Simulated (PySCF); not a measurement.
## Frontier orbitals and the lowest excitations

Compound: Ga(H2S)Et3, C6H17GaS.
Cartesian coordinates in Å at the PBE0-D3(BJ)/def2-SVP level; atoms count from 1:
```xyz
25
C6H17GaS angstrom
Ga    -0.2645    0.0645   -0.4112
S     -0.2122    0.3562    2.2666
H     -0.0031    1.6909    2.2324
H     -1.5469    0.5019    2.4164
C      1.7203    0.0301   -0.6180
C      2.4556   -1.1728   -0.0364
H      2.1225    0.9687   -0.1956
H      1.9215    0.1066   -1.7030
H      3.5500   -1.1058   -0.1637
H      2.2667   -1.2890    1.0441
H      2.1351   -2.1137   -0.5120
C     -1.1897    1.7854   -0.8393
C     -0.3775    3.0518   -0.5944
H     -2.1505    1.8253   -0.2948
H     -1.4754    1.7273   -1.9061
H     -0.9200    3.9742   -0.8654
H     -0.0885    3.1626    0.4664
H      0.5631    3.0499   -1.1686
C     -1.3734   -1.5967   -0.4099
C     -0.9515   -2.7168    0.5367
H     -1.3703   -1.9716   -1.4504
H     -2.4216   -1.3059   -0.2170
H     -1.6127   -3.5983    0.4727
H      0.0718   -3.0662    0.3286
H     -0.9586   -2.3949    1.5926
```

Computed, not measured: PySCF 2.14.0, density-fitted response routines, TDDFT PBE0/def2-SVPD, vertical, gas phase, core orbitals frozen in the response. The PBE0/def2-SVPD calculation is non-relativistic and has no spin–orbit coupling, an omission that weighs most on gallium.

Frontier orbitals with the atoms that hold most of them (Löwdin shares over 4%, at most four atoms; ? is withheld):

```
orbital  ε (eV)                             atoms
 HOMO-3   -9.12  C5 15%, C6 14%, C19 13%, C20 12%
 HOMO-2   -8.20     S2 48%, Ga1 8%, C5 7%, C19 7%
 HOMO-1   -6.60                                 ?
   HOMO   -6.55   C5 24%, C12 23%, Ga1 18%, C6 8%
   LUMO       ?                                 ?
 LUMO+1   -0.25            S2 54%, H3 16%, H4 16%
 LUMO+2    0.41    Ga1 38%, S2 14%, C12 5%, C5 5%
```

(1) Give the leading atoms of the LUMO.

(2) Give the leading atoms of the HOMO-1.

(3) What is the LUMO energy, and the HOMO–LUMO gap?

## Answers

(1) S2 (bonded to Ga and 2 H) 38%; H4 (bonded to S) 14%; Ga1 (bonded to 3 C and S) 13%; H3 (bonded to S) 10%. By element: sulfur 38%, hydrogen 24% or more, gallium 13%.

(2) C19 (bonded to C, Ga and 2 H) 30%; Ga1 (bonded to 3 C and S) 18%; C12 (bonded to C, Ga and 2 H) 10%; C20 (bonded to C and 3 H) 9%. By element: carbon 49% or more, gallium 18%.

(3) ε(LUMO) = -0.47 eV; the gap is 6.08 eV (0.2233 hartree).

Question: The HOMO–LUMO gap is 6.08 eV. Where does the response calculation put the lowest singlet, and from which orbitals?

Answer: S1 is at 5.15 eV (f = 0.0037), 0.92 eV below the gap, made of HOMO→LUMO (87%), HOMO-1→LUMO (12%). 

Question: Give energy, strength and leading configuration of S1, S2, S3, S4 and S7, and follow the Löwdin shares of the leading atoms from the occupied to the empty orbital.

Answer: 
- S1 (5.15 eV, f 0.0037), HOMO→LUMO (87%): C5 24% → at most 11%, C12 23% → at most 11%, S2 at most 8% → 38%, H4 at most 8% → 14%
- S2 (5.22 eV, f 0.0055), HOMO-1→LUMO (85%): C19 30% → at most 11%, Ga1 18% → 13%, S2 at most 9% → 38%, H4 at most 9% → 14%
- S3 (5.30 eV, f 0.0013), HOMO→LUMO+1 (97%): C5 24% → at most 4%, C12 23% → at most 4%, S2 at most 8% → 54%, H3 at most 8% → 16%
- S4 (5.35 eV, f 0.0020), HOMO-1→LUMO+1 (98%): C19 30% → at most 4%, Ga1 18% → at most 4%, S2 at most 9% → 54%, H3 at most 9% → 16%
- S7 (6.33 eV, f 0.0009), HOMO-2→LUMO+1 (90%): S2 48% → 54%, Ga1 8% → at most 4%, H3 at most 8% → 16%

One conformer stands for the species.

Run time: the TDDFT PBE0/def2-SVPD run behind this (25 atoms in its input) needed 60 s of wall time on 2 threads of Intel Xeon 6975P-C, with a peak memory of 2 GiB. The host was shared with other jobs.
